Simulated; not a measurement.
Program: an electronic-structure code.

input.yaml

```yaml
crystal:
  periodic: [false, false, false]
  atoms:
    - { symbol: C, position_ang: [-0.100489, 1.268491, -0.573732] }
    - { symbol: "N", position_ang: [0.051611, -0.083339, -0.045812] }
    - { symbol: C, position_ang: [0.882818, -0.145233, 1.167862] }
    - { symbol: Al, position_ang: [-0.826773, -1.505948, -0.699329] }
    - { symbol: H, position_ang: [-0.871598, 1.276571, -1.369331] }
    - { symbol: H, position_ang: [-0.385031, 1.977893, 0.188379] }
    - { symbol: H, position_ang: [0.857887, 1.591524, -1.011932] }
    - { symbol: H, position_ang: [0.873987, -1.165902, 1.565146] }
    - { symbol: H, position_ang: [0.484609, 0.539539, 1.948271] }
    - { symbol: H, position_ang: [1.883026, 0.162338, 0.893214] }
    - { symbol: H, position_ang: [-1.842581, -1.269476, -1.915429] }
    - { symbol: H, position_ang: [-0.522502, -2.931477, 0.005026] }
basis:
  gaussian: { orbitals: "6-31G*" }
hamiltonian:
  xc: b3lyp
md:
  timestep: 0.5
  n_steps: 25
  ensemble: nvt_langevin
  temperature: 500.0
  initial_velocities: maxwell_boltzmann
  seed: 687461
  temperature_schedule: [{ n_steps: 500, end_temperature: 100.0 }]
scf:
  lower_state_search: "off"
```

Command:

```bash
$ dft run input.yaml --threads 1 --pin off --max-ram 2048MiB --backend cpu --events-out ev --progress --plain --runs-dir out
```

**Question.** What happens when this is run?

**Answer.** The input was rejected before any iteration.

```
Error: invalid value for `md.temperature_schedule`: takes 500 steps (the sum of its n_steps), more than the run's md.n_steps: 25 — raise that, or shorten the schedule
```

Timing: the B3LYP/6-31G* dynamics run behind this (12 atoms in its input) lasted 0.03 s of wall time on one thread of Intel Xeon Platinum 8375C (Ice Lake). The host was shared, and the program was a development build.
